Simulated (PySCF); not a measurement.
Labels have come off several samples. The candidates:

A. SMILES CO[C@H]1C(=O)C=C1C
B. `CC(C)C#CC(=O)O`
C. `InChI=1S/C6H8O2/c1-2-6(7)8-5-3-4-5/h2,5H,1,3-4H2`

Spectrum 1. ¹H NMR (400 MHz, computed): δ 6.16 (s, 1H), 4.53 (s, 1H), 3.77 (s, 3H), 2.44 (s, 3H). ¹³C{¹H} NMR (computed): δ 192.8 (C), 191.2 (C), 144.8 (CH), 96.5 (CH), 60.4 (CH3), 17.8 (CH3).

Spectrum 2. ¹H NMR (400 MHz, computed): δ 6.98 (m, 1H), 6.21 (m, 1H), 6.18 (m, 1H), 5.34 (m, 1H), 0.86 (m, 2H), 0.70 (m, 2H). ¹³C{¹H} NMR (computed): δ 172.0 (C), 140.5 (CH2), 136.5 (CH), 49.1 (CH), 7.6 (CH2).

Spectrum 3. ¹H NMR (400 MHz, computed): δ 6.18 (br s, 1H), 2.66 (sept, 1H), 1.32 (d, 6H). ¹³C{¹H} NMR (computed): δ 158.3 (C), 103.5 (C), 78.0 (C), 24.4 (CH3), 23.3 (CH).

PySCF calculation with σ from GIAO-PBE0/pcSseg-1 and GFN2-xTB structure; no relativistic terms, in vacuum, one conformer, one averaged value for each set of equivalent atoms.

Scale: ¹H, ¹³C vs TMS (reference shieldings calculated alike). Where no couplings were computed, multiplicities follow the n + 1 count of equivalent neighbours, and m marks all less simple cases (inequivalent or close neighbours, rings, F or P nearby). Acid and N–H amide carbonyl carbons lie up to 10 ppm further downfield in solution (hydrogen bonding). Shifts are as computed. Against solution values, carbons near 30 ppm lie about +3 ppm off and those near 130 ppm about +5 ppm (rms about the fit 2.1 ppm; single classes can miss by 10 ppm). Of 1328 compounds with measured shifts, 309 miss one by over three times the rms of a fit or turn the order of signals round; such compounds aren't used in these exercises. Signals without a measured value on file couldn't be tested in this way; 1H shifts scatter by 0.2 ppm about their fit, and single ones miss by 0.5 ppm. OH and NH positions are gas-phase values without hydrogen bonding to other molecules.

Which spectrum belongs to which compound?

Results:

1–A, 2–C, 3–B.

- Spectrum 1 (A): 6 ¹³C signals; δC 192.8 is a ketone carbonyl carbon; δC 191.2 is a β carbon of a C=C–C=O unit.
- Spectrum 2 (C): 5 ¹³C signals; δC 172.0 is an ester carbonyl carbon; δC 140.5 is a β carbon of a C=C–C=O unit.
- Spectrum 3 (B): 5 ¹³C signals; δC 158.3 is a carboxylic acid carbon; δC 103.5 is an alkyne carbon.

Time and hardware: 3 timed runs behind this (PBE0/pcSseg-1 NMR shielding; inputs of 16 atoms) needed 17 to 45 s of wall time each, on one thread of various AMD EPYC and Arm Neoverse processors. The hosts were shared with other jobs.
